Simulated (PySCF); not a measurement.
Species: isopropyl iodide, C3H7I.
Structure used (PBE0-D3(BJ)/def2-SVP), in Å, numbered top down from 1:
```
atom  x, y, z in Å
C1    -1.4374   -0.0330    0.1160
C2    -0.0058    0.4399    0.2334
C3     1.0194   -0.6575    0.0568
I4     0.3624    2.0291   -1.2292
H5    -1.6288   -0.4890   -0.8671
H6    -2.1550    0.7857    0.2636
H7    -1.6275   -0.7986    0.8879
H8     0.1512    0.9690    1.1837
H9     0.8591   -1.4279    0.8308
H10    2.0470   -0.2813    0.1564
H11    0.9224   -1.1410   -0.9267
```

Method: PBE0-D3(BJ)/def2-SVP geometry optimisation, gas phase, def2 core potentials past Kr (PySCF 2.14.0).

Masses are those of the commonest isotopes; rigid-rotor values at the optimised geometry. 

Problem. What are A, B and C (cm⁻¹)?

Solution. Ia = 62.85, Ib = 233.36, Ic = 280.24 u·Å²; 505379 MHz·u·Å²/I gives 8041, 2166 and 1803 MHz, that is A = 0.26822, B = 0.07224, C = 0.06015 cm⁻¹.

Problem. Classify the top.

Solution. An asymmetric top; Ray's κ = -0.884.

Problem. What does the inertial defect say?

Solution. Not planar: Δ = Ic − Ia − Ib = -15.97 u·Å². For a rigid frame Δ = −2 Σ m c², so Σ m c² = 7.98 u·Å² lies off the ab plane: 5.54 from hydrogen and 2.44 from heavier atoms. The atom farthest from that plane is 1.50 Å away.

Problem. Predict some low-J microwave lines.

Solution. The dipole components are |μa| = 2.16 D, |μb| = 0.00 D, |μc| = 0.28 D; the mirror of this Cs structure is the ac plane, so μb vanishes by symmetry and there are no b-type lines. The squared components, which scale the intensities, stand as 1.00 : 0.02 (a : c). Some lines, for components of 0.1 D or more:

| type | branch | J(Ka,Kc) | MHz | lower level (cm⁻¹) |
| --- | --- | --- | --- | --- |
| a | Q | 1(1,0) ← 1(1,1) | 362 | 0.328 |
| a | Q | 2(1,1) ← 2(1,2) | 1087 | 0.581 |
| a | R | 1(0,1) ← 0(0,0) | 3969 | 0.000 |
| c | Q | 2(1,2) ← 2(0,2) | 5529 | 0.397 |
| c | Q | 1(1,1) ← 1(0,1) | 5875 | 0.132 |
| a | R | 2(1,2) ← 1(1,1) | 7576 | 0.328 |
| a | R | 2(0,2) ← 1(0,1) | 7922 | 0.132 |
| a | R | 2(1,1) ← 1(1,0) | 8300 | 0.340 |
| c | R | 1(1,0) ← 0(0,0) | 10207 | 0.000 |
| c | R | 2(1,1) ← 1(0,1) | 14538 | 0.132 |
| c | Q | 2(2,1) ← 2(1,1) | 17626 | 0.617 |
| c | R | 2(2,0) ← 1(1,0) | 25942 | 0.340 |
| c | R | 2(2,1) ← 1(1,1) | 26289 | 0.328 |

Not checked by PBE0-D3(BJ)/def2-SVP frequencies. Constants of a rigid frame at the computed geometry: no zero-point averaging, no centrifugal distortion. A rigid rotor knows nothing of internal rotation, which can split or shift real lines. Quadrupole hyperfine structure (127I) is left out.

Hardware: one thread, Arm Neoverse N1 (aarch64), on a shared host. Cost: 33 s of wall time, 0.43 GiB resident at most. This is the geometry optimisation.
